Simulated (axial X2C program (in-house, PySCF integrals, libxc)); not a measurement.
## Excited states of AtI by EOM-EE-CCSD

Computed with an in-house all-electron X2C program for linear molecules (integrals from PySCF): two-component X2C with atomic mean-field Coulomb and Gaunt terms, Gaussian nuclei, basis At dyall-acv3z, I dyall-acv3z with contracted cores.

R = 2.833 Å (near the PBE0 minimum at charge 0 of the determinant lowest at the starting distance; the state shown can have its own minimum elsewhere).

Hartree–Fock spinors of AtI (one of each Kramers pair; a window near the gap, which can cut inner shells):

| ω | occupied | ε (eV) | character |
| --- | --- | --- | --- |
| 1/2 | yes | -23.41 | 71% I s, 14% At s, 7% At p |
| 1/2 | yes | -13.70 | 79% At p, 16% I p, 2% I d |
| 1/2 | yes | -11.62 | 72% I p, 23% At p, 2% At d |
| 3/2 | yes | -10.72 | 59% I p, 37% At p |
| 1/2 | yes | -9.77 | 62% I p, 31% At p, 3% At d |
| 3/2 | yes | -8.79 | 57% At p, 35% I p, 4% I d |
| 1/2 | no | -0.82 | 46% At p, 28% I p, 8% At d |
| 1/2 | no | 1.26 | 63% At p, 18% At s, 12% I s |
| 1/2 | no | 1.50 | 39% At s, 21% I p, 20% At p |
| 1/2 | no | 1.64 | 86% At p, 10% I p |
| 3/2 | no | 1.64 | 90% At p, 8% I p |
| 1/2 | no | 2.20 | 65% I p, 13% At p, 10% At d |

Vertical excitation energies from the closed-shell determinant state of AtI:

| Ω | excitation (eV) | cm⁻¹ | hole of the leading pair | particle of the leading pair | weight of the pair (for Ω = 0 its time-reversed partner can hold as much again) | singles weight |
| --- | --- | --- | --- | --- | --- | --- |
| 2 | 1.469 | 11850 | 57% At pπ, 35% I pπ | 40% At pσ, 30% I pσ, 8% At dσ | 0.94 | 0.94 |
| 1 | 1.630 | 13146 | 56% At pπ, 35% I pπ | 39% At pσ, 30% I pσ, 8% At dσ | 0.89 | 0.94 |
| 0⁻ | 2.296 | 18516 | 46% I pπ, 25% At pπ, 17% I pσ | 39% At pσ, 31% I pσ, 8% I dσ | 0.47 | 0.94 |
| 1 | 2.472 | 19937 | 42% I pπ, 23% At pπ, 20% I pσ | 39% At pσ, 31% I pσ, 8% I dσ | 0.90 | 0.94 |
| 0⁺ | 2.685 | 21654 | 74% I pπ, 17% At pπ | 39% At pσ, 31% I pσ, 8% I dσ | 0.46 | 0.93 |
| 2 | 3.131 | 25250 | 59% I pπ, 37% At pπ | 39% At pσ, 31% I pσ, 7% I dσ | 0.92 | 0.92 |
| 1 | 3.250 | 26217 | 59% I pπ, 37% At pπ | 39% At pσ, 31% I pσ, 7% I dσ | 0.88 | 0.91 |
| 0⁻ | 3.844 | 31008 | 45% I pπ, 27% I pσ, 13% At pπ | 39% At pσ, 31% I pσ, 8% I dσ | 0.47 | 0.94 |
| 1 | 3.960 | 31938 | 48% I pπ, 26% I pσ, 11% At pσ | 39% At pσ, 31% I pσ, 8% I dσ | 0.90 | 0.92 |

This point took 90 s on 1 thread of Arm Neoverse N1, with other jobs on the host.

Reference electrons by ω block (each with its −ω partner): 1/2: 40, 3/2: 21, 5/2: 7, 7/2: 1. 14 electrons of AtI correlated (inner shells frozen), 88 natural virtual spinors (a truncated set); levels can be off by some tenths of an eV. Roots sought by Ω: (0: 5, 1: 4, 2: 3, 3: 1); rows need 60 % singles weight and stop where some Ω has no more roots. Missing are any skipped roots, higher Ω and states of a further excitation; these come out far too high here and may in truth be low or lowest. T1 of the reference 0.011 (Lee–Taylor). Number of frozen shells: At 5 s, 4 p, 3 d, 1 f; I 4 s, 3 p, 2 d.
